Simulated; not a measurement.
The gradient vanishes at this geometry of CH2Si.

```xyz
4

C     -0.1295     0.0116     0.0025
Si     1.5834    -0.1414    -0.0309
H     -0.8088    -0.8436    -0.0197
H     -0.6451     0.9736     0.0481
```
Charge 0, spin multiplicity 1.

Problem. Minimum or saddle, according to frozen-core CCSD(T)/def2-TZVP, restricted?

Solution. Minimum. Modes (cm⁻¹): 326, 702, 927, 1349, 3080, 3161. The log notes that the restricted HF determinant, a minimum among restricted ones, is lowered by spin polarisation, as is common in HF with low-lying triplets, stretched bonds or diradicals.
